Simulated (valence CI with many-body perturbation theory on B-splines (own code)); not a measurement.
E1 line list for Bk XCI

Calculated by valence CI with perturbative core correlation (CI+MBPT): five valence electrons over a frozen Dirac-Fock core [He], radial functions for each j: 9 s, 9 p, 8 d, 6 f, 3 g, 1 h, with the one-electron correlation potential Σ1, the two-electron term Σ2, the three-electron term Σ3, Breit, model QED; selected CI, second order for the rest (own B-spline code, finite nucleus).

No measured spectrum was set against this ion. As an estimate, large intervals hold to a few tenths of a per cent, small ones and those within an open d or f shell to about a per cent. Among the levels kept, up to 1500 cm⁻¹ of a level comes from second order outside the variational space, and about a tenth of that is noise between levels of different J, which matters for small intervals.

Lines 51 to 100 of 277 in falling wavelength, among levels below 183660 × 10³ cm⁻¹, chosen from the strongest by gf and those to the six lowest levels. Wavelengths and rates use the calculated energies. Electric multipoles are in the length gauge, E1 and E2 with the static RPA response of the core. Weak lines are less certain than strong ones. Lines between different terms over intervals too small for the method are left out, as are lines whose strength nearly cancels. The highest levels of a list are the least certain.

Levels are named by their leading jj configuration (3d3/2^4 stands for four electrons in 3d with j = 3/2), which in mixed levels can hold well under half, so a name can repeat and another be missing. Letters in brackets count levels of one name in rising energy.

```csv
λ vac (nm),Upper,Lower,A (s⁻¹),S (a.u.) with core polarisation,S without
0.7434,(2s^2 2p1/2 2p3/2 3d5/2) J=5/2 [b],(2s 2p1/2^2 2p3/2 3s) J=3/2 [a],3.73e+12,4.54e-03,4.54e-03
0.7430,(2s^2 2p1/2 2p3/2 3d3/2) J=7/2,(2s^2 2p1/2 2p3/2 3p1/2) J=5/2,1.75e+13,2.84e-02,2.84e-02
0.7429,(2s^2 2p1/2 2p3/2 3d3/2) J=3/2 [a],(2s^2 2p1/2 2p3/2 3p1/2) J=1/2,9.71e+12,7.86e-03,7.86e-03
0.7429,(2s 2p1/2^2 2p3/2 3d3/2) J=1/2 [a],(2s 2p1/2^2 2p3/2 3p1/2) J=3/2 [a],1.80e+13,7.27e-03,7.27e-03
0.7426,(2s 2p1/2^2 2p3/2 3p3/2) J=5/2 [b],(2s 2p1/2^2 2p3/2 3s) J=3/2 [b],2.25e+13,2.72e-02,2.72e-02
0.7408,(2s 2p1/2^2 2p3/2 3d3/2) J=1/2 [b],(2s 2p1/2^2 2p3/2 3p1/2) J=1/2,1.57e+13,6.28e-03,6.28e-03
0.7403,(2s^2 2p1/2 2p3/2 3p3/2) J=1/2 [a],(2s^2 2p1/2 2p3/2 3s) J=1/2,1.59e+13,6.38e-03,6.38e-03
0.7392,(2s^2 2p1/2 2p3/2 3p3/2) J=3/2 [a],(2s^2 2p1/2 2p3/2 3s) J=5/2,2.99e+12,2.39e-03,2.39e-03
0.7383,(2s^2 2p1/2 2p3/2 3p3/2) J=3/2 [a],(2s^2 2p1/2 2p3/2 3s) J=1/2,6.07e+12,4.82e-03,4.82e-03
0.7378,(2s^2 2p1/2 2p3/2 3p3/2) J=7/2,(2s^2 2p1/2 2p3/2 3s) J=5/2,2.56e+13,4.06e-02,4.06e-02
0.7376,(2s^2 2p1/2 2p3/2 3d3/2) J=1/2 [a],(2s^2 2p1/2 2p3/2 3p1/2) J=1/2,1.59e+13,6.30e-03,6.30e-03
0.7360,(2s^2 2p1/2 2p3/2 3p3/2) J=5/2 [a],(2s^2 2p1/2 2p3/2 3s) J=3/2 [a],2.52e+13,2.97e-02,2.97e-02
0.7348,(2s^2 2p1/2 2p3/2 3d3/2) J=5/2 [b],(2s^2 2p1/2 2p3/2 3p1/2) J=5/2,5.66e+12,6.65e-03,6.65e-03
0.7334,(2s 2p1/2^2 2p3/2 3p3/2) J=5/2 [a],(2s 2p1/2^2 2p3/2 3s) J=3/2 [a],6.78e+12,7.92e-03,7.92e-03
0.7327,(2s 2p1/2^2 2p3/2 3p3/2) J=1/2 [a],(2s 2p1/2^2 2p3/2 3s) J=3/2 [a],2.07e+13,8.02e-03,8.02e-03
0.7326,(2s^2 2p1/2 2p3/2 3d5/2) J=3/2 [a],(2s 2p1/2^2 2p3/2 3s) J=5/2,2.21e+12,1.71e-03,1.71e-03
0.7321,(2s^2 2p1/2 2p3/2 3d3/2) J=3/2 [b],(2s^2 2p1/2 2p3/2 3p1/2) J=5/2,3.84e+12,2.97e-03,2.97e-03
0.7320,(2s^2 2p1/2 2p3/2 3p3/2) J=3/2 [a],(2s^2 2p1/2 2p3/2 3s) J=3/2 [a],2.59e+12,2.01e-03,2.01e-03
0.7309,(2s 2p1/2^2 2p3/2 3p3/2) J=7/2,(2s 2p1/2^2 2p3/2 3s) J=5/2,1.57e+13,2.42e-02,2.42e-02
0.7308,(2s 2p1/2^2 2p3/2 3p3/2) J=3/2 [b],(2s 2p1/2^2 2p3/2 3s) J=3/2 [b],1.16e+13,8.94e-03,8.94e-03
0.7306,(2s^2 2p1/2 2p3/2 3d3/2) J=5/2 [b],(2s^2 2p1/2 2p3/2 3p1/2) J=3/2 [a],1.48e+12,1.71e-03,1.71e-03
0.7292,(2s^2 2p1/2^2 3p3/2) J=3/2,(2s^2 2p1/2^2 3s) J=1/2,2.67e+13,2.05e-02,2.05e-02
0.7279,(2s^2 2p1/2 2p3/2 3d3/2) J=3/2 [b],(2s^2 2p1/2 2p3/2 3p1/2) J=3/2 [a],3.20e+12,2.43e-03,2.43e-03
0.7271,(2s^2 2p1/2 2p3/2 3p3/2) J=3/2 [b],(2s^2 2p1/2 2p3/2 3s) J=3/2 [b],6.67e+12,5.06e-03,5.06e-03
0.7255,(2s 2p1/2^2 2p3/2 3p3/2) J=3/2 [a],(2s 2p1/2^2 2p3/2 3s) J=5/2,3.08e+12,2.32e-03,2.32e-03
0.7240,(2s^2 2p1/2 2p3/2 3d5/2) J=5/2 [b],(2s 2p1/2^2 2p3/2 3s) J=5/2,4.60e+12,5.17e-03,5.17e-03
0.7239,(2s^2 2p1/2 2p3/2 3p3/2) J=5/2 [b],(2s^2 2p1/2 2p3/2 3s) J=3/2 [b],1.34e+13,1.50e-02,1.50e-02
0.7238,(2s 2p1/2^2 2p3/2 3p3/2) J=3/2 [b],(2s 2p1/2^2 2p3/2 3s) J=1/2,1.48e+13,1.10e-02,1.10e-02
0.7223,(2s^2 2p1/2 2p3/2 3p3/2) J=3/2 [b],(2s^2 2p1/2 2p3/2 3s) J=5/2,2.44e+12,1.82e-03,1.82e-03
0.7215,(2s^2 2p1/2 2p3/2 3p3/2) J=3/2 [b],(2s^2 2p1/2 2p3/2 3s) J=1/2,9.04e+12,6.70e-03,6.70e-03
0.7213,(2s^2 2p1/2 2p3/2 3d3/2) J=1/2 [b],(2s^2 2p1/2 2p3/2 3p1/2) J=3/2 [a],5.57e+12,2.06e-03,2.07e-03
0.7202,(2s 2p1/2^2 2p3/2 3p3/2) J=1/2 [b],(2s 2p1/2^2 2p3/2 3s) J=1/2,2.15e+13,7.93e-03,7.93e-03
0.7191,(2s^2 2p1/2 2p3/2 3p3/2) J=5/2 [b],(2s^2 2p1/2 2p3/2 3s) J=5/2,1.38e+13,1.52e-02,1.52e-02
0.7154,(2s^2 2p1/2 2p3/2 3p3/2) J=3/2 [b],(2s^2 2p1/2 2p3/2 3s) J=3/2 [a],1.00e+13,7.23e-03,7.23e-03
0.7145,(2s 2p1/2^2 2p3/2 3p3/2) J=5/2 [a],(2s 2p1/2^2 2p3/2 3s) J=5/2,1.02e+13,1.10e-02,1.10e-02
0.7082,(2s^2 2p1/2 2p3/2 3p3/2) J=1/2 [b],(2s^2 2p1/2 2p3/2 3s) J=3/2 [b],2.20e+13,7.70e-03,7.71e-03
0.7028,(2s^2 2p1/2 2p3/2 3p3/2) J=1/2 [b],(2s^2 2p1/2 2p3/2 3s) J=1/2,7.53e+12,2.58e-03,2.58e-03
0.6948,(2s 2p1/2^2 2p3/2 3p3/2) J=5/2 [b],(2s 2p1/2^2 2p3/2 3s) J=3/2 [a],2.85e+12,2.83e-03,2.83e-03
0.2713,(2s^2 2p3/2^3) J=3/2,(2s 2p1/2^2 2p3/2^2) J=1/2,2.40e+11,9.47e-06,9.48e-06
0.2622,(2s^2 2p3/2^3) J=3/2,(2s 2p1/2^2 2p3/2^2) J=5/2,2.72e+11,9.69e-06,9.70e-06
0.2446,(2s^2 2p1/2^2 4p1/2) J=1/2,(2s^2 2p1/2^2 3d3/2) J=3/2,9.23e+13,1.33e-03,1.33e-03
0.2419,(2s^2 2p1/2^2 4s) J=1/2,(2s^2 2p1/2^2 3p3/2) J=3/2,2.58e+14,3.61e-03,3.61e-03
0.2319,(2s^2 2p1/2^2 4p3/2) J=3/2,(2s^2 2p1/2^2 3d5/2) J=5/2,4.16e+13,1.02e-03,1.02e-03
0.2225,(2s^2 2p1/2^2 4f5/2) J=5/2,(2s^2 2p1/2^2 3d5/2) J=5/2,5.17e+13,1.68e-03,1.68e-03
0.2201,(2s^2 2p1/2^2 4f7/2) J=7/2,(2s^2 2p1/2^2 3d5/2) J=5/2,8.12e+14,3.42e-02,3.42e-02
0.2200,(2s 2p1/2 2p3/2^3) J=3/2 [a],(2s^2 2p1/2 2p3/2^2) J=1/2,1.24e+12,2.60e-05,2.61e-05
0.2178,(2s 2p1/2^2 2p3/2^2) J=5/2,(2s^2 2p1/2^2 2p3/2) J=3/2,5.20e+13,1.59e-03,1.59e-03
0.2166,(2s 2p1/2 2p3/2^3) J=3/2 [a],(2s^2 2p1/2 2p3/2^2) J=5/2,5.53e+12,1.11e-04,1.11e-04
0.2159,(2s 2p1/2 2p3/2^3) J=3/2 [a],(2s^2 2p1/2 2p3/2^2) J=3/2,1.59e+14,3.15e-03,3.16e-03
0.2150,(2s 2p1/2 2p3/2^3) J=5/2,(2s^2 2p1/2 2p3/2^2) J=5/2,1.54e+14,4.53e-03,4.53e-03
```

The calculation behind this took 2.8 min (wall time) on one thread of Arm Neoverse V1. The host was shared with other jobs, which can slow a run.
